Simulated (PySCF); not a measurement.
Several molecules and their computed UV-vis stick spectra, shuffled. Method: PySCF, TDDFT CAM-B3LYP/def2-SVPD, vertical, gas phase, core orbitals frozen in the response. Geometries: PBE0-D3(BJ)/def2-SVP; one conformer of each isolated species. Triplets are in the Tamm–Dancoff approximation. Relativistic effects are left out although some hold elements past zinc.

A. `C#CCCF`
B. `OB(O)C1=CC=C[SiH2]1`
C. `S(C([SiH3])([SiH3])[SiH3])C(F)(F)F`
D. `C=[CH][Be][CH3]`
E. `[AsH2]OC`

Lowest singlet levels (six at most, fewer where fewer were computed) with oscillator strengths:

1. 230 nm (f 0.003); 192 nm (f 0.004); 183 nm (f 0.000); 171 nm (f 0.008); 169 nm (f 0.045); 168 nm (f 0.015); T1 4.90 eV
2. 236 nm (f 0.030); 191 nm (f 0.041); 188 nm (f 0.100); 183 nm (f 0.076); 161 nm (f 0.012); 160 nm (f 0.021); T1 4.37 eV
3. 285 nm (f 0.119); 240 nm (f 0.000); 212 nm (f 0.002); 197 nm (f 0.001); 191 nm (f 0.064); 179 nm (f 0.014); T1 2.58 eV
4. 213 nm (f 0.001); 190 nm (f 0.284); 188 nm (f 0.011); 181 nm (f 0.034); 175 nm (f 0.024); 165 nm (f 0.066); T1 3.98 eV
5. 191 nm (f 0.000); 182 nm (f 0.002); 181 nm (f 0.000); 162 nm (f 0.037); 161 nm (f 0.053); 145 nm (f 0.007); T1 5.35 eV

Question: Which spectrum belongs to which structure?

Answer: 1 = C, 2 = E, 3 = B, 4 = D, 5 = A.
- A: S1 at 6.51 eV, HOMO→LUMO+1 (54%), HOMO-1→LUMO+3 (17%), HOMO→LUMO (9%); Löwdin shares by element: HOMO carbon 89% or more, hydrogen 4% or more; LUMO carbon 68% (atoms not listed hold the other 31%); HOMO -9.42 and LUMO 1.29 eV; point group Cs, 2 of its 6 listed states under f = 0.0005.
- B: S1 at 4.35 eV, HOMO→LUMO (98%); Löwdin shares by element: HOMO carbon 85% (atoms not listed hold the other 15%); LUMO carbon 71% (atoms not listed hold the other 29%); HOMO -8.22 and LUMO -0.84 eV.
- C: S1 at 5.39 eV, HOMO→LUMO (78%), HOMO→LUMO+2 (9%); Löwdin shares by element: HOMO sulfur 57%, carbon 21%, silicon 6% or more (atoms not listed hold the other 15%); LUMO sulfur 26%, silicon 19% or more, carbon 11% or more (atoms not listed hold the other 44%); HOMO -8.76 and LUMO 0.41 eV.
- D: S1 at 5.83 eV, HOMO-1→LUMO (88%); Löwdin shares by element: HOMO carbon 83% or more, hydrogen 9% or more; LUMO carbon 55%, beryllium 35%; HOMO -9.11 and LUMO 0.23 eV.
- E: S1 at 5.26 eV, HOMO→LUMO (95%); Löwdin shares by element: HOMO arsenic 43%, oxygen 34%, hydrogen 15% or more; LUMO arsenic 49%, hydrogen 21% or more, oxygen 16%; HOMO -8.54 and LUMO 0.41 eV.
C and E have S1 within 0.14 eV of each other; their strongest listed levels stand at 7.33 eV (f 0.045) and 6.61 eV (f 0.100).

Run times: 5 timed runs behind this (TDDFT CAM-B3LYP/def2-SVPD; inputs of 8 to 18 atoms) needed 9 s to 5.9 min of wall time each (median 42 s), on one thread of Arm Neoverse N1 or Intel Xeon Platinum 8488C (where recorded). Some hosts were shared with other jobs, which can slow a run.
